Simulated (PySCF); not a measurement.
Choosing a molecule for a target property.

All species are isolated and taken at one optimised geometry, non-relativistic unless stated; the electronic structure was computed with PySCF and density fitting.

The conformers computed, where there is a choice (atom-mapped SMILES and torsion angles):
- `[CH3:1][O:2][CH2:3][SiH2:4][S:5][SiH3:6]`: C1–O2–C3–Si4 180°, O2–C3–Si4–S5 -56°, C3–Si4–S5–Si6 36°
- `[CH3:1][CH2:2][c:3]1[cH:4][n:5][n:6]([SiH:7]([CH3:8])[CH3:9])[n:10]1`: C1–C2–C3–C4 78°, N5–N6–Si7–C8 94°
- `[CH3:1][c:2]1[n:3][n:4][c:5]([SiH3:6])[n:7]1[CH:8]([CH3:9])[CH3:10]`: C5–N7–C8–C9 132°
- `[CH:1]#[C:2][PH:3][c:4]1[cH:5][cH:6][c:7]([O:8][CH3:9])[cH:10][cH:11]1`: C2–P3–C4–C5 56°, C6–C7–O8–C9 1°
- `[CH3:1][O:2][C:3]1([O:4][CH3:5])[CH2:6][O:7][C:8](=[O:9])[O:10]1`: C1–O2–C3–O4 78°, O2–C3–O4–C5 -72°
- `[CH3:1][O:2][C:3]1=[CH:4][C@H:5]([F:6])[C:7]1=[O:8]`: C1–O2–C3–C4 180°
- `[CH3:1][O:2][C@H:3]([CH3:4])[C:5]([F:6])([F:7])[C:8]([F:9])([F:10])[F:11]`: C1–O2–C3–C4 -155°, O2–C3–C5–F6 -81°, C3–C5–C8–F9 -72°
- `[CH3:1][O:2][SiH2:3][CH2:4][N:5]([CH3:6])[SiH3:7]`: C1–O2–Si3–C4 -175°, O2–Si3–C4–N5 -111°, Si3–C4–N5–C6 71°

The conformers of `O=C[C@@H]1C[SiH2][C@@H](C(=O)O)C1` aren't listed.

Question: Wanted: smallest rotational constant between 0.5 GHz and 0.8 GHz (GFN2-xTB) and dipole moment below 2.6 D (PBE0/pcSseg-1), at GFN2-xTB geometries. Which candidate meets both?
A. `COC[SiH2]S[SiH3]`
B. `CCc1cnn([SiH](C)C)n1`
C. `C#CPc1ccc(OC)cc1`
D. `Cc1nnc([SiH3])n1C(C)C`
E. `COC1=C[C@H](F)C1=O`
F. `COC1(OC)COC(=O)O1`

Answer: B. Computed values:
| species | smallest rotational constant | dipole moment |
| --- | --- | --- |
| C#CPc1ccc(OC)cc1 | 0.422 GHz | 2.21 D |
| CCc1cnn([SiH](C)C)n1 | 0.564 GHz | 0.87 D |
| Cc1nnc([SiH3])n1C(C)C | 0.696 GHz | 5.93 D |
| COC[SiH2]S[SiH3] | 0.949 GHz | 3.63 D |
| COC1(OC)COC(=O)O1 | 1.022 GHz | 4.80 D |
| COC1=C[C@H](F)C1=O | 1.178 GHz | 2.99 D |

Question: Wanted: HOMO energy between -7 eV and -6.2 eV (PBE0/pcSseg-1) and HOMO–LUMO gap below 6.9 eV (PBE0/pcSseg-1), at GFN2-xTB geometries. Which candidate meets both?
A. `C#CPC1=CC=C(OC)C=C1`
B. `CO[SiH2]CN(C)[SiH3]`
C. `CO[C@H](C)C(F)(F)C(F)(F)F`
D. `O=C[C@@H]1C[SiH2][C@@H](C(=O)O)C1`
E. `COC[SiH2]S[SiH3]`
F. `Cc1nnc([SiH3])n1C(C)C`

Answer: A. Computed values:
```
                          species  HOMO energy  HOMO–LUMO gap
        CO[C@H](C)C(F)(F)C(F)(F)F     -8.09 eV        9.42 eV
O=C[C@@H]1C[SiH2][C@@H](C(=O)O)C1     -7.39 eV        6.75 eV
                 COC[SiH2]S[SiH3]     -7.08 eV        7.15 eV
            Cc1nnc([SiH3])n1C(C)C     -6.98 eV        6.99 eV
              C#CPC1=CC=C(OC)C=C1     -6.30 eV        5.83 eV
              CO[SiH2]CN(C)[SiH3]     -6.07 eV        6.64 eV
```

Run times: 9 timed runs behind this (PBE0/pcSseg-1 NMR shielding; inputs of 13 to 23 atoms) took 16 to 97 s of wall time each (median 53 s), on one thread of various AMD EPYC, Arm Neoverse and Intel Xeon processors (where recorded). Some hosts were shared with other jobs.
